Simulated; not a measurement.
Kinetic energies: the exact non-interacting value of the Kohn-Sham orbitals and orbital-free approximations, as 100 (|E| - |E exact|)/|E exact|, negative where the magnitude is too small. Species: Er45+ [Ar] 3d5; Si3+ [Ne] 3s1; Zn2+ [Ar] 3d10; B4+ 1s1. Method: non-relativistic Kohn-Sham, exchange-only B88, spin-polarised, spherical densities, point nucleus; computed with a radial shooting solver on a logarithmic mesh with Libxc functionals. Every spin shell is full or empty, so the densities are truly spherical. Functionals are evaluated on that one density, not self-consistently.

| functional | Er45+ | Si3+ | Zn2+ | B4+ |
|---|---|---|---|---|
| exact (hartree) | 10873.8 | 286.816 | 1777.15 | 12.4869 |
| Thomas-Fermi | -5.67 | -7.55 | -6.36 | -8.37 |
| von Weizsacker | -56.05 | -36.16 | -50.63 | 0.00 |
| TF + vW | +38.27 | +56.29 | +43.01 | +91.63 |
| TF + vW/9 | -0.79 | -0.46 | -0.88 | +2.74 |
| LC94 | -0.07 | +0.19 | -0.12 | +2.24 |
| APBEK | -0.03 | +0.32 | -0.03 | +2.08 |
| revAPBEK | +0.18 | +0.71 | +0.21 | +2.97 |
| Perdew 92 | -0.78 | -0.44 | -0.86 | +2.76 |
| LKT | +20.58 | +32.72 | +23.36 | +62.57 |
| Ernzerhof | -0.39 | +0.30 | -0.48 | +6.65 |

Cost: 4 timed runs behind this took 0.05 to 0.14 s of wall time each, on one thread (processor not recorded).
